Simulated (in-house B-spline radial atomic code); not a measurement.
Configurations of Pu7+, with energies counted from [Xe] 4f14 5d10 (5f5/2)3 6s2 (6p1/2)2 (6p3/2)2. Level of theory: Dirac-Hartree-Fock, average of each configuration as written, Fermi nucleus of rms radius 5.8948 fm; calculated with an all-electron radial atomic-structure program (B-spline basis). Energies include first-order Breit, QED and recoil terms.

Occupations are held fixed; configurations that lie above the ionisation limit could autoionise.

| configuration | E - E(ref) (eV) | highest orbital | its <r> (bohr) |
| --- | --- | --- | --- |
| [Xe] 4f14 5d10 (5f5/2)2 (5f7/2)1 6s2 (6p1/2)2 (6p3/2)2 | 2.2214 | 5f7/2 | 1.133 |
| [Xe] 4f14 5d10 (5f5/2)2 (5f7/2)1 6s2 (6p1/2)1 (6p3/2)3 | 15.656 | 5f7/2 | 1.131 |
| [Xe] 4f14 5d10 (5f5/2)1 (5f7/2)2 6s2 (6p3/2)4 | 30.985 | 5f7/2 | 1.126 |
| [Xe] 4f14 5d10 (5f5/2)1 (5f7/2)2 6s2 (6p3/2)3 9s1 | 108.75 | 9s1/2 | 6.134 |
| [Xe] 4f14 (5d3/2)4 (5d5/2)5 (5f5/2)3 6s2 (6p3/2)4 (8p3/2)1 | 201.43 | 8p3/2 | 4.717 |
| [Xe] (4f5/2)5 (4f7/2)8 5d10 (5f7/2)3 6s2 (6p3/2)4 (8d5/2)1 | 546.22 | 8d5/2 | 5.483 |
| [Xe] (4f5/2)6 (4f7/2)7 5d10 (5f5/2)3 6s2 (6p3/2)4 (10g7/2)1 | 550.46 | 10g7/2 | 16.26 |

Order these further configurations by energy, lowest first.
A. [Xe] (4f5/2)6 (4f7/2)7 5d10 (5f5/2)3 6s2 (6p1/2)1 (6p3/2)4
B. [Xe] 4f14 5d10 (5f5/2)3 6s2 (6p1/2)1 (6p3/2)2 (6g9/2)1
C. [Xe] 4f14 (5d3/2)4 (5d5/2)5 (5f5/2)1 (5f7/2)2 (5g9/2)1 6s2 (6p1/2)1 (6p3/2)3
D. [Xe] 4f14 5d10 (5f5/2)1 (5f7/2)1 6s2 (6p3/2)4 (9d5/2)1
E. [Xe] 4f14 (5d3/2)3 (5d5/2)6 (5f5/2)1 (5f7/2)2 6s2 (6p3/2)4 7s1

B (92.44 eV), D (107.29 eV), E (181.84 eV), C (187.87 eV), A (436.53 eV).

How far above the reference does [Xe] 4f14 5d10 (5f7/2)2 6s2 (6p1/2)1 (6p3/2)3 (9g9/2)1 lie?

101.56 eV; its least bound orbital is 9g9/2 with <r> = 12.93 bohr.

How far above the reference does [Xe] 4f14 5d10 (5f5/2)2 6s2 (6p1/2)1 (6p3/2)3 8s1 lie?

70.663 eV; its least bound orbital is 8s1/2 with <r> = 4.157 bohr.

Cost: 15 timed runs behind this needed 1.6 to 2.1 s of wall time each (median 1.8 s), on one thread (processor not recorded).
